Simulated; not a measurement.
Program: an electronic-structure code.

The input (input.yaml):

```yaml
crystal:
  periodic: [false, false, false]
  atoms:
    - { symbol: Si, position_ang: [-0.3291, -0.1228, -0.5056] }
    - { symbol: "N", position_ang: [0.4163, 1.3701, 0.8095] }
    - { symbol: C, position_ang: [-1.8023, -0.3821, 0.6864] }
    - { symbol: C, position_ang: [1.0642, -1.39, -0.2385] }
    - { symbol: H, position_ang: [-0.9854, -0.3862, -1.8065] }
    - { symbol: H, position_ang: [0.8032, 1.7903, -0.4009] }
    - { symbol: O, position_ang: [0.6935, 1.3168, -1.5834] }
    - { symbol: H, position_ang: [-0.2704, 1.9567, 1.2552] }
    - { symbol: H, position_ang: [1.1678, 1.1723, 1.4507] }
    - { symbol: H, position_ang: [-2.3098, -1.3111, 0.4481] }
    - { symbol: H, position_ang: [-1.4949, -0.4324, 1.7258] }
    - { symbol: H, position_ang: [-2.5327, 0.4149, 0.5973] }
    - { symbol: H, position_ang: [1.2527, -1.941, -1.1534] }
    - { symbol: H, position_ang: [2.0, -0.9374, 0.0705] }
    - { symbol: H, position_ang: [0.7818, -2.113, 0.5177] }
    - { symbol: H, position_ang: [1.545, 0.995, -1.8729] }
magnetization:
  spin_polarized: true
basis:
  gaussian: { orbitals: STO-3G }
hamiltonian:
  xc: b3lyp
  dispersion: d4
md:
  timestep: 0.5
  n_steps: 25
  ensemble: nvt_langevin
  initial_velocities: maxwell_boltzmann
  seed: 485402
```

Launched with:

```bash
$ dft run input.yaml --threads 1 --pin off --max-ram 2048MiB --backend cpu --events-out ev --progress --plain --runs-dir out
```

**Question.** Does this input run?

**Answer.** The program refused the input.

```
Error: invalid value for `md.temperature`: is required — the nvt_* ensembles, npt_langevin and the maxwell_boltzmann velocity draw need a target temperature in K
```

Cost: the B3LYP-D4/STO-3G dynamics run behind this (16 atoms in its input) lasted 0.02 s of wall time on one thread of Arm Neoverse V2. The host was shared with other jobs. The program was a development build.
